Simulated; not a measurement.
Consider the formal exchange of groups at the Al–Si bond: `C[SiH](N)[AlH][Cl]` + `[NH2][ZnH]` → `[NH2][Zn][AlH][Cl]` + `C[SiH2]N`.

Isolated molecules relaxed with PBE0-D4/def2-TZVP; ΔE leaves out vibrations. CCSD(T)/CBS adds triple-zeta CCSD(T) − MP2 to the extrapolated MP2 energy (def2 sets, frozen cores). Functionals use def2-TZVPP. B3LYP here is the variant with VWN-RPA as its local correlation; programs differ in this. Scalar relativity is left out up to krypton. One conformer a species, not always the lowest.

```json
{"level": "PBE-D4", "ΔE (kJ/mol)": "-36.1", "difference from CCSD(T)/CBS": "8.4"}
{"level": "r2SCAN-D4", "ΔE (kJ/mol)": "-40.7", "difference from CCSD(T)/CBS": "3.8"}
{"level": "PBE0-D4", "ΔE (kJ/mol)": "-37.8", "difference from CCSD(T)/CBS": "6.7"}
{"level": "B3LYP-D4", "ΔE (kJ/mol)": "-42.0", "difference from CCSD(T)/CBS": "2.5"}
{"level": "ωB97M-V", "ΔE (kJ/mol)": "-45.7", "difference from CCSD(T)/CBS": "-1.2"}
{"level": "B2PLYP", "ΔE (kJ/mol)": "-47.1", "difference from CCSD(T)/CBS": "-2.6"}
{"level": "PBE", "ΔE (kJ/mol)": "-40.7", "difference from CCSD(T)/CBS": "3.8"}
{"level": "r2SCAN", "ΔE (kJ/mol)": "-42.1", "difference from CCSD(T)/CBS": "2.4"}
{"level": "B3LYP", "ΔE (kJ/mol)": "-49.2", "difference from CCSD(T)/CBS": "-4.7"}
{"level": "HF/def2-TZVPP", "ΔE (kJ/mol)": "-55.6", "difference from CCSD(T)/CBS": "-11.1"}
{"level": "MP2/def2-TZVPP", "ΔE (kJ/mol)": "-42.0", "difference from CCSD(T)/CBS": "2.5"}
{"level": "SCS-MP2/def2-TZVPP", "ΔE (kJ/mol)": "-44.0", "difference from CCSD(T)/CBS": "0.5"}
{"level": "CCSD/def2-TZVPP", "ΔE (kJ/mol)": "-42.7", "difference from CCSD(T)/CBS": "1.8"}
{"level": "MP2/def2-QZVPP", "ΔE (kJ/mol)": "-44.4", "difference from CCSD(T)/CBS": "0.1"}
{"level": "MP2/CBS(def2)", "ΔE (kJ/mol)": "-45.7", "difference from CCSD(T)/CBS": "-1.2"}
{"level": "CCSD/CBS(def2)", "ΔE (kJ/mol)": "-46.4", "difference from CCSD(T)/CBS": "-1.9"}
{"level": "CCSD(T)/CBS", "ΔE (kJ/mol)": "-44.5", "difference from CCSD(T)/CBS": "0"}
```

Largest T1 diagnostic among the species: 0.016.

In def2-TZVPP, CCSD(T) changes the Hartree–Fock value by +14.7 kJ/mol (the triples alone add +1.9 kJ/mol) and MP2 by +13.6 kJ/mol. The D4 term adds +7.3 kJ/mol with B3LYP and +4.2 kJ/mol with PBE0; it sums over pairs of atoms, weighted by their polarisabilities, and B3LYP, whose exchange is more repulsive, gets the larger term.

Wall-clock times of runs on species here (5 to 12 atoms): PBE-D4/def2-TZVPP single point (4 runs), 1.3 to 3.1 s each on 2 to 4 threads; B3LYP-D4/def2-TZVPP single point (4 runs), 1.8 to 6.5 s each on 2 to 4 threads; B97M-V/def2-TZVPP single point (3 runs), 3.5 to 12 s each on 2 threads; wB97M-V/def2-TZVPP single point (4 runs), 4.8 to 16 s each on 2 to 4 threads; PBE0-D4/def2-TZVP relaxation (4 runs), 9 s to 1.9 min each on 2 to 4 threads; CCSD(T)/def2-TZVPP single point (2 runs), 50 s to 3.2 min each on 2 to 4 threads. They ran on Arm Neoverse V1 or Arm Neoverse V2 (where recorded). Some hosts were shared, so the times are rough. The program was a development build.
